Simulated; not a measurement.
Ideal-gas functions of `N[BH][GeH3]` at 500 K and 1 bar, from a frequency run at PBE0-D4/def2-TZVP.

Molar mass 103.48 g/mol, point group Cs (symmetry number 1), electronic degeneracy 1, moments of inertia 16.339, 152.649, 162.836 u Å². Harmonic wavenumbers (cm⁻¹, unscaled): 102, 205, 377, 453, 580, 616, 658, 815, 880, 882, 906, 923, 1145, 1363, 1646, 2108, 2131, 2132, 2605, 3596, 3688.

Use S(trans) = R[1.5 ln M + 2.5 ln T − 1.1517]; rotational temperatures θ = 24.2544 K / I; S(rot) = R[ln(√π/σ · √(T³/θAθBθC)) + 1.5]; for each mode x = 1.438777 ν̃/T, S = R[x/(eˣ − 1) − ln(1 − e⁻ˣ)] and H = RT x/(eˣ − 1); 1 cm⁻¹ = 0.0119627 kJ/mol; R = 8.31446 J/(mol·K).

Task: By hand: the entropy, in J/(mol·K).

Result: Translation 177.5. Rotation: θ = 1.4844, 0.1589, 0.1489 K, giving 108.7. Vibration, mode by mode: 18.54, 12.82, 8.03, 6.68, 4.96, 4.56, 4.15, 2.90, 2.51, 2.50, 2.36, 2.27, 1.37, 0.82, 0.42, 0.14, 0.13, 0.13, 0.04, 0.00, 0.00, in all 75.3. Electronic 0.0. Sum 361.5 J/(mol·K).

Task: By hand: H − E and G − E in kJ/mol, counted from the electronic energy.

Result: Zero-point energy ½ × 27811 × 0.0119627 = 166.3; thermal vibration 21.2; translation, rotation and pV give 4 RT = 16.6. H − E = 204.1 kJ/mol, and G − E = 204.1 − 500 × 361.5/1000 = 23.4 kJ/mol.

Vibration gives 21 % of the entropy, 18.5 J/(mol·K) of it from the mode under 150 cm⁻¹: soft modes count most, and the harmonic formula is weakest for them. The sum counts one conformer and one mirror image; others add a mixing term.

Wall times of runs on this molecule (9 atoms): PBE0-D4/def2-TZVP relaxation, 7.5 s; PBE0-D4/def2-TZVP vibrational analysis, 37 s. They ran on 2 threads of AMD EPYC 9R45. The hosts were shared, so the times are rough. The program was a development build.
